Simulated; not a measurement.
Reactions of CH₆BFOSi (`BC[SiH](O)F`).

Calculated with an electronic-structure code (gas phase, PBE0-D4/def2-TZVP geometries, no zero-point term in ΔE). CBS: MP2 limit from def2 TZ/QZ plus the TZ coupled-cluster correction, frozen cores. This one scheme is used for every species. Functionals use def2-TZVPP. B3LYP here is the variant with VWN-RPA as its local correlation; programs differ in this. Elements past krypton have def2 core potentials. For Ge, In outer-core shells are correlated without core-valence functions, which leaves a few kJ/mol of doubt a bond. Scalar relativity is left out up to krypton. Each species was taken in one conformer, which may not be the lowest.

```
                                                                 reaction  CCSD(T)/CBS(def2) (kJ/mol)
         `BC[SiH](O)F` + `[F][InH][F]` → `BC[SiH2]F` + `[OH][In]([F])[F]`                         111
                  `BC[SiH](O)F` + `O[SiH2]F` → `O[SiH](F)O[SiH2]F` + `BC`                           ?
                                `BC[SiH](O)F` + H₂O → `OC[SiH](O)F` + BH₃                         144
  `BC[SiH](O)F` + `C[SiH](F)N[SiH3]` → `O[SiH](F)N[SiH3]` + `BC[SiH](C)F`                           ?
       `BC[SiH](O)F` + `FC1C[SiH2]1` → `B[Si@@H]1C[C@H]1F` + `C[SiH](O)F`                          16
                            `BC[SiH](O)F` + `CBO` → `CBO[SiH](O)F` + `BC`                         -91
`BC[SiH](O)F` + `[GeH3][S][GeH3]` → `O[SiH](F)[S][GeH3]` + `B[CH2][GeH3]`                          -7
                                `BC[SiH](O)F` + H₂S → `O[SiH](F)CS` + BH₃                          84
     `BC[SiH](O)F` + `[OH][AlH][CH2]S` → `B[O][AlH][CH2]S` + `C[SiH](O)F`                        -122
                    `BC[SiH](O)F` + `N[SiH3]` → `O[SiH](F)N[SiH3]` + `BC`                           ?
```

**Question.** Fill in the missing values. (An estimate is asked.)

**Answer.** The program gave: `BC[SiH](O)F` + `O[SiH2]F` → `O[SiH](F)O[SiH2]F` + `BC`: -114.4 kJ/mol; `BC[SiH](O)F` + `C[SiH](F)N[SiH3]` → `O[SiH](F)N[SiH3]` + `BC[SiH](C)F`: -2.4 kJ/mol; `BC[SiH](O)F` + `N[SiH3]` → `O[SiH](F)N[SiH3]` + `BC`: -62.8 kJ/mol.

Largest T1 diagnostic: 0.018, for `[OH][In]([F])[F]`.

Wall times of runs on species here (3 to 13 atoms): PBE0-D4/def2-TZVPP single point (26 runs), 0.2 to 4.2 s each; PBE0-D4/def2-TZVP relaxation (26 runs), 0.6 s to 2.2 min each; CCSD(T)/def2-TZVPP single point (26 runs), 0.3 s to 4.1 min each; PBE0-D4/def2-TZVP vibrational analysis (19 runs), 0.8 s to 2.5 min each. They ran on 2 to 4 threads of various AMD EPYC, Arm Neoverse and Intel Xeon processors (where recorded). Some hosts were shared, and the program was a development build.
